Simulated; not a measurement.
The cluster BC₃⁻. Charge -1, multiplicity 3. Geometry PBE-D4/def2-TZVP, that of the neutral doublet; atoms count from 1.

```xyz
4

B    -0.171   -1.434    1.410
C     0.056    0.475   -0.464
C    -0.051   -0.453    0.434
C     0.167    1.413   -1.380
```

The structure comes from a short search, and lower isomers may exist.

(1) Estimate the Mulliken populations from the PBE0/def2-TZVPD orbitals of the program.

(2) Where does the spin sit?

(3) And the Mayer bond orders between bonded heavy atoms (over 0.3)?

Results:

(1) 
```
atom  charge (e)  spin (α − β)
  B1       -1.29          0.35
  C2        0.75          0.20
  C3        0.39          0.71
  C4       -0.85          0.74
```
Mulliken values and Mayer orders depend strongly on the basis. With diffuse functions, as here, like atoms can get unlike values, and bond orders can come out too low or too high.

(2) Summed by element: B 0.35, C 1.65, of 2 unpaired in all. Largest on single atoms: C4 0.74, C3 0.71, B1 0.35.

(3) B1–C3 0.43 (1.39 Å); C2–C3 2.21 (1.30 Å).
